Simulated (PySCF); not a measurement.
Compound: C6H4ClF.
Structure used (PBE0-D3(BJ)/def2-TZVP), in Å, numbered top down from 1:
```xyz
12
C6H4ClF angstrom
F      0.861   -2.283    1.051
C      0.409   -1.148    0.522
C     -0.889   -1.090    0.055
C     -1.359    0.089   -0.502
C     -0.529    1.197   -0.586
C      0.771    1.131   -0.113
C      1.249   -0.045    0.445
Cl     2.858   -0.150    1.037
H     -1.510   -1.973    0.134
H     -2.376    0.138   -0.870
H     -0.893    2.120   -1.020
H      1.431    1.988   -0.170
```

Level: wB97X-D/pcSseg-2 in PySCF, non-relativistic, on one gas-phase PBE0-D3(BJ)/def2-TZVP geometry that isn't relaxed in the solvent. The solvent is an IEF-PCM continuum (van der Waals radii × 1.2). Specific hydrogen bonds and non-electrostatic terms are outside this model.

Gas phase at wB97X-D/pcSseg-2: HOMO -9.03 eV, LUMO 0.89 eV, dipole 2.57 D.

Problem. What does the continuum do to the energy, the frontier levels and the dipole at wB97X-D/pcSseg-2 in chloroform?

Solution. 
```json
{"solvent": "chloroform", "ε": "4.711", "E(solvent) − E(gas) (kcal/mol)": "-2.29", "polarisation term (kcal/mol)": "-2.57", "distortion of the solute (kcal/mol)": "0.28", "HOMO (eV)": "-8.99", "LUMO (eV)": "1.00", "dipole (D)": "3.20"}
```

The polarisation term is half the interaction of the solute with the surface charges that it induces; the rest is the cost of distorting the solute's density. The sum is the electrostatic part of solvation alone.

Problem. Which radius a makes the point-dipole formula ΔE = −[(ε − 1)/(2ε + 1)]·μ²/a³ give the value in chloroform, with the gas-phase dipole?

Solution. μ = 1.012 au and |ΔE| = 0.00365 Eh give a = 2.46 Å; the farthest nucleus lies 3.04 Å from the centroid of the nuclei, so such a sphere wouldn't even hold the nuclei. The formula assumes a rigid point dipole at the centre of a sphere.

Problem. Give the dipole vector in the frame of the coordinates (D, pointing from negative to positive charge), gas and chloroform.

Solution. Gas (-1.95, 1.27, -1.10), solvent (-2.43, 1.56, -1.36). Its length changes by +24 % and its direction by less than 1°.

Note: wB97X-D ran without an empirical dispersion term, which enters the total energy and its gradient alone.

Run times: of two timed runs behind this (wB97X-D/pcSseg-2 NMR shielding; inputs of 12 atoms), the shorter took 95 s of wall time and the longer 1.7 min, on 2 threads of AMD EPYC. The hosts were shared with other jobs.
